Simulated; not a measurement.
**Molecular dynamics of ClH₅OSi₂**

Input file:

```yaml
crystal:
  periodic: [false, false, false]
  atoms:
    - { symbol: Si, position_ang: [0.008344, 0.003906, -0.127758] }
    - { symbol: Cl, position_ang: [-0.58833, -0.484909, 1.771616] }
    - { symbol: H, position_ang: [1.4638, 0.281296, -0.114388] }
    - { symbol: O, position_ang: [-0.67466, 1.412808, -0.71373] }
    - { symbol: Si, position_ang: [-2.388028, 1.426524, -0.875875] }
    - { symbol: H, position_ang: [-3.051641, 0.61542, 0.107217] }
    - { symbol: H, position_ang: [-2.849224, 2.786523, -0.801857] }
    - { symbol: H, position_ang: [-2.86905, 1.053426, -2.186904] }
    - { symbol: H, position_ang: [-0.206515, -1.18783, -0.973061] }
basis:
  gaussian: { orbitals: STO-3G }
hamiltonian:
  xc: pbe0
md:
  timestep: 0.5
  n_steps: 250
  ensemble: nve_milne
  temperature: 300.0
  initial_velocities: maxwell_boltzmann
  seed: 234561
```

Command:

```bash
$ dft run input.yaml --threads 1 --pin off --max-ram 2048MiB --backend cpu --events-out ev --progress --plain --runs-dir out
```

It goes on from the last frame of an earlier run, with new velocities.

Output, in part (one step line in 5, the closing report, with atoms numbered from 0):

```
md step     0: t =     0.00 fs  T =   300.0 K  F+E_penalty+E_count = -30049.00763879 eV  E_kin = 0.271446 eV  conserved = -30048.73619280 eV  (19 SCF iters)
md step     5: t =     2.50 fs  T =   284.6 K  F+E_penalty+E_count = -30048.99368796 eV  E_kin = 0.257473 eV  conserved = -30048.73621478 eV  (21 SCF iters)
md step    10: t =     5.00 fs  T =   272.3 K  F+E_penalty+E_count = -30048.98257894 eV  E_kin = 0.246355 eV  conserved = -30048.73622351 eV  (21 SCF iters)
md step    15: t =     7.50 fs  T =   252.9 K  F+E_penalty+E_count = -30048.96508304 eV  E_kin = 0.228870 eV  conserved = -30048.73621314 eV  (22 SCF iters)
md step    20: t =    10.00 fs  T =   210.0 K  F+E_penalty+E_count = -30048.92626200 eV  E_kin = 0.190037 eV  conserved = -30048.73622515 eV  (19 SCF iters)
md step    25: t =    12.50 fs  T =   208.9 K  F+E_penalty+E_count = -30048.92526173 eV  E_kin = 0.189045 eV  conserved = -30048.73621626 eV  (19 SCF iters)
md step    30: t =    15.00 fs  T =   223.7 K  F+E_penalty+E_count = -30048.93861929 eV  E_kin = 0.202393 eV  conserved = -30048.73622642 eV  (20 SCF iters)
md step    35: t =    17.50 fs  T =   274.3 K  F+E_penalty+E_count = -30048.98443069 eV  E_kin = 0.248207 eV  conserved = -30048.73622323 eV  (21 SCF iters)
md step    40: t =    20.00 fs  T =   313.7 K  F+E_penalty+E_count = -30049.02003467 eV  E_kin = 0.283805 eV  conserved = -30048.73622930 eV  (21 SCF iters)
md step    45: t =    22.50 fs  T =   286.3 K  F+E_penalty+E_count = -30048.99523457 eV  E_kin = 0.259016 eV  conserved = -30048.73621814 eV  (21 SCF iters)
md step    50: t =    25.00 fs  T =   223.1 K  F+E_penalty+E_count = -30048.93804236 eV  E_kin = 0.201825 eV  conserved = -30048.73621785 eV  (21 SCF iters)
md step    55: t =    27.50 fs  T =   140.5 K  F+E_penalty+E_count = -30048.86337418 eV  E_kin = 0.127158 eV  conserved = -30048.73621575 eV  (20 SCF iters)
md step    60: t =    30.00 fs  T =   115.9 K  F+E_penalty+E_count = -30048.84104764 eV  E_kin = 0.104830 eV  conserved = -30048.73621721 eV  (19 SCF iters)
md step    65: t =    32.50 fs  T =   176.2 K  F+E_penalty+E_count = -30048.89564103 eV  E_kin = 0.159417 eV  conserved = -30048.73622387 eV  (18 SCF iters)
md step    70: t =    35.00 fs  T =   282.3 K  F+E_penalty+E_count = -30048.99164393 eV  E_kin = 0.255422 eV  conserved = -30048.73622239 eV  (19 SCF iters)
md step    75: t =    37.50 fs  T =   367.0 K  F+E_penalty+E_count = -30049.06831435 eV  E_kin = 0.332085 eV  conserved = -30048.73622959 eV  (21 SCF iters)
md step    80: t =    40.00 fs  T =   378.3 K  F+E_penalty+E_count = -30049.07852163 eV  E_kin = 0.342303 eV  conserved = -30048.73621816 eV  (21 SCF iters)
md step    85: t =    42.50 fs  T =   330.6 K  F+E_penalty+E_count = -30049.03537270 eV  E_kin = 0.299149 eV  conserved = -30048.73622322 eV  (21 SCF iters)
md step    90: t =    45.00 fs  T =   237.8 K  F+E_penalty+E_count = -30048.95140252 eV  E_kin = 0.215185 eV  conserved = -30048.73621740 eV  (21 SCF iters)
md step    95: t =    47.50 fs  T =   164.9 K  F+E_penalty+E_count = -30048.88544911 eV  E_kin = 0.149226 eV  conserved = -30048.73622270 eV  (18 SCF iters)
md step   100: t =    50.00 fs  T =   144.8 K  F+E_penalty+E_count = -30048.86726818 eV  E_kin = 0.131057 eV  conserved = -30048.73621124 eV  (18 SCF iters)
md step   105: t =    52.50 fs  T =   167.2 K  F+E_penalty+E_count = -30048.88749816 eV  E_kin = 0.151277 eV  conserved = -30048.73622117 eV  (19 SCF iters)
md step   110: t =    55.00 fs  T =   213.5 K  F+E_penalty+E_count = -30048.92935522 eV  E_kin = 0.193136 eV  conserved = -30048.73621878 eV  (19 SCF iters)
md step   115: t =    57.50 fs  T =   251.5 K  F+E_penalty+E_count = -30048.96376126 eV  E_kin = 0.227528 eV  conserved = -30048.73623316 eV  (21 SCF iters)
md step   120: t =    60.00 fs  T =   273.8 K  F+E_penalty+E_count = -30048.98399795 eV  E_kin = 0.247780 eV  conserved = -30048.73621818 eV  (21 SCF iters)
md step   125: t =    62.50 fs  T =   280.3 K  F+E_penalty+E_count = -30048.98980198 eV  E_kin = 0.253577 eV  conserved = -30048.73622530 eV  (21 SCF iters)
md step   130: t =    65.00 fs  T =   287.2 K  F+E_penalty+E_count = -30048.99607258 eV  E_kin = 0.259858 eV  conserved = -30048.73621409 eV  (21 SCF iters)
md step   135: t =    67.50 fs  T =   261.6 K  F+E_penalty+E_count = -30048.97287567 eV  E_kin = 0.236657 eV  conserved = -30048.73621847 eV  (18 SCF iters)
md step   140: t =    70.00 fs  T =   221.4 K  F+E_penalty+E_count = -30048.93650861 eV  E_kin = 0.200290 eV  conserved = -30048.73621854 eV  (20 SCF iters)
md step   145: t =    72.50 fs  T =   218.6 K  F+E_penalty+E_count = -30048.93397962 eV  E_kin = 0.197757 eV  conserved = -30048.73622293 eV  (20 SCF iters)
md step   150: t =    75.00 fs  T =   222.4 K  F+E_penalty+E_count = -30048.93742907 eV  E_kin = 0.201204 eV  conserved = -30048.73622458 eV  (20 SCF iters)
md step   155: t =    77.50 fs  T =   257.6 K  F+E_penalty+E_count = -30048.96931110 eV  E_kin = 0.233088 eV  conserved = -30048.73622268 eV  (22 SCF iters)
md step   160: t =    80.00 fs  T =   276.5 K  F+E_penalty+E_count = -30048.98644556 eV  E_kin = 0.250222 eV  conserved = -30048.73622341 eV  (21 SCF iters)
md step   165: t =    82.50 fs  T =   241.1 K  F+E_penalty+E_count = -30048.95435448 eV  E_kin = 0.218133 eV  conserved = -30048.73622195 eV  (21 SCF iters)
md step   170: t =    85.00 fs  T =   194.6 K  F+E_penalty+E_count = -30048.91233199 eV  E_kin = 0.176111 eV  conserved = -30048.73622106 eV  (19 SCF iters)
md step   175: t =    87.50 fs  T =   143.2 K  F+E_penalty+E_count = -30048.86575760 eV  E_kin = 0.129545 eV  conserved = -30048.73621266 eV  (19 SCF iters)
md step   180: t =    90.00 fs  T =   163.4 K  F+E_penalty+E_count = -30048.88407233 eV  E_kin = 0.147851 eV  conserved = -30048.73622098 eV  (19 SCF iters)
md step   185: t =    92.50 fs  T =   235.7 K  F+E_penalty+E_count = -30048.94946774 eV  E_kin = 0.213251 eV  conserved = -30048.73621666 eV  (21 SCF iters)
md step   190: t =    95.00 fs  T =   323.0 K  F+E_penalty+E_count = -30049.02847907 eV  E_kin = 0.292249 eV  conserved = -30048.73622979 eV  (21 SCF iters)
md step   195: t =    97.50 fs  T =   383.5 K  F+E_penalty+E_count = -30049.08320278 eV  E_kin = 0.346985 eV  conserved = -30048.73621813 eV  (21 SCF iters)
md step   200: t =   100.00 fs  T =   343.3 K  F+E_penalty+E_count = -30049.04681898 eV  E_kin = 0.310592 eV  conserved = -30048.73622716 eV  (21 SCF iters)
md step   205: t =   102.50 fs  T =   294.2 K  F+E_penalty+E_count = -30049.00240851 eV  E_kin = 0.266192 eV  conserved = -30048.73621658 eV  (21 SCF iters)
md step   210: t =   105.00 fs  T =   232.3 K  F+E_penalty+E_count = -30048.94639923 eV  E_kin = 0.210181 eV  conserved = -30048.73621851 eV  (21 SCF iters)
md step   215: t =   107.50 fs  T =   181.2 K  F+E_penalty+E_count = -30048.90017972 eV  E_kin = 0.163963 eV  conserved = -30048.73621624 eV  (18 SCF iters)
md step   220: t =   110.00 fs  T =   184.5 K  F+E_penalty+E_count = -30048.90314449 eV  E_kin = 0.166924 eV  conserved = -30048.73622017 eV  (18 SCF iters)
md step   225: t =   112.50 fs  T =   187.6 K  F+E_penalty+E_count = -30048.90596119 eV  E_kin = 0.169740 eV  conserved = -30048.73622088 eV  (19 SCF iters)
md step   230: t =   115.00 fs  T =   236.5 K  F+E_penalty+E_count = -30048.95017479 eV  E_kin = 0.213954 eV  conserved = -30048.73622078 eV  (21 SCF iters)
md step   235: t =   117.50 fs  T =   275.9 K  F+E_penalty+E_count = -30048.98582650 eV  E_kin = 0.249607 eV  conserved = -30048.73621973 eV  (21 SCF iters)
md step   240: t =   120.00 fs  T =   310.0 K  F+E_penalty+E_count = -30049.01675598 eV  E_kin = 0.280531 eV  conserved = -30048.73622534 eV  (21 SCF iters)
md step   245: t =   122.50 fs  T =   327.2 K  F+E_penalty+E_count = -30049.03225951 eV  E_kin = 0.296040 eV  conserved = -30048.73621998 eV  (21 SCF iters)
md step   250: t =   125.00 fs  T =   283.7 K  F+E_penalty+E_count = -30048.99294321 eV  E_kin = 0.256726 eV  conserved = -30048.73621716 eV  (20 SCF iters)
Total energy: -30048.99295887 eV, -1104.2801232994 hartree
Atom 0 at    -0.023651     0.006082    -0.176289 Å, force     1.548277    -0.808309    -0.027901 eV/Å
Atom 1 at    -0.571847    -0.483870     1.808812 Å, force     0.168528     0.239274     0.154382 eV/Å
Atom 2 at     1.447213     0.192813    -0.321269 Å, force    -1.001741    -0.271530     0.352084 eV/Å
Atom 3 at    -0.682202     1.456057    -0.642686 Å, force    -0.366785    -0.375738    -0.106321 eV/Å
Atom 4 at    -2.373552     1.404826    -0.906584 Å, force     0.165846     0.404647    -0.243468 eV/Å
Atom 5 at    -3.087159     0.443367    -0.093635 Å, force     0.024154     0.036958     0.006079 eV/Å
Atom 6 at    -2.728768     2.749907    -0.656192 Å, force    -0.608242     0.692811     0.422105 eV/Å
Atom 7 at    -2.644779     1.213048    -2.302784 Å, force    -0.006661    -0.426646    -0.287133 eV/Å
Atom 8 at    -0.470986    -1.229360    -0.823035 Å, force     0.076626     0.508533    -0.269826 eV/Å
Dipole moment:    -0.082964     0.060151    -0.599513 e Å
```

The run went to its last step. The conserved energy stayed within 0.0046 meV per atom of its start (net change -0.0027 meV per atom), so the integration is sound. A run of 0.12 ps of so small a system gives no equilibrium averages. Limits of this set-up: minimal basis.

The same pairs are bonded in the first frame and the last. Pairs count as bonded within 1.25 times the sum of covalent radii (0.12 Å more for H–H).

Last frame:

```xyz
9
Properties=species:S:1:pos:R:3
Si -0.024 0.006 -0.176
Cl -0.572 -0.484 1.809
H 1.447 0.193 -0.321
O -0.682 1.456 -0.643
Si -2.374 1.405 -0.907
H -3.087 0.443 -0.094
H -2.729 2.750 -0.656
H -2.645 1.213 -2.303
H -0.471 -1.229 -0.823
```

The run took 6 min on 1 thread of Intel(R) Xeon(R) Platinum 8488C (Sapphire Rapids) (shared host), peak memory 0.11 GiB.
